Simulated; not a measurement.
Reactions of CH5AlBrN (`[CH3][Al]([NH2])[Br]`).

Computed with an electronic-structure code on PBE0-D4/def2-TZVP structures; ΔE is electronic, products minus reactants. CBS: MP2 limit from def2 TZ/QZ plus the TZ coupled-cluster correction, frozen cores. This one scheme is used for every species, atoms too. Functionals use def2-TZVPP. Open shells (•) are unrestricted, without spin–orbit coupling. Spin–orbit coupling would lower the free atoms: a little for Al, C; clearly for Br. Bonds to Br are less sure, by a few kJ/mol each and by 10 to 20 or more in all where they break to atoms, as the def2 sets lack core-valence functions. Scalar relativity is left out up to krypton. One conformer a species, not always the lowest.

```csv
reaction,ωB97X-V (eV),CCSD(T)/CBS(def2) (eV)
`[CH3][Al]([NH2])[Br]` + SiH₄ → `[CH3][Al]([SiH3])[Br]` + NH₃,0.95,0.94
`[CH3][Al]([NH2])[Br]` + NH₃ → `[NH2][Al]([NH2])[Br]` + CH₄,-0.89,-0.89
`[CH3][Al]([NH2])[Br]` + H₂O → `[CH3][Al]([NH2])[OH]` + HBr,0.37,0.41
`[CH3][Al]([NH2])[Br]` + H–F → `[NH2][Al]([F])[Br]` + CH₄,-1.88,-1.85
`[CH3][Al]([NH2])[Br]` + HCl → `[NH2][Al]([Cl])[Br]` + CH₄,-1.66,-1.67
`[CH3][Al]([NH2])[Br]` → Al• + Br• + C• + 5 H• + N•,32.51,32.57
`[CH3][Al]([NH2])[Br]` + HCl → `[CH3][Al]([Cl])[Br]` + NH₃,-0.71,-0.72
`[CH3][Al]([NH2])[Br]` + H₂ → `[NH2][AlH][Br]` + CH₄,-0.25,-0.21
`[CH3][Al]([NH2])[Br]` + HBr → `[CH3][Al]([Br])[Br]` + NH₃,-0.70,-0.74
`[CH3][Al]([NH2])[Br]` + HCl → `[CH3][Al]([NH2])[Cl]` + HBr,-0.01,0.01
```

Largest T1 diagnostic: 0.018, for Al•.

Wall times of runs on species here (2 to 10 atoms): PBE0-D4/def2-TZVPP single point (18 runs), 0.05 to 6.5 s each; wB97X-V/def2-TZVPP single point (18 runs), 0.15 to 15 s each; CCSD(T)/def2-TZVPP single point (18 runs), 0.1 s to 2.8 min each; PBE0-D4/def2-TZVP vibrational analysis (17 runs), 0.15 s to 3.4 min each. They ran on 2 to 4 threads of various AMD EPYC and Arm Neoverse processors (where recorded). Some hosts were shared, so the times are rough. The program was a development build.
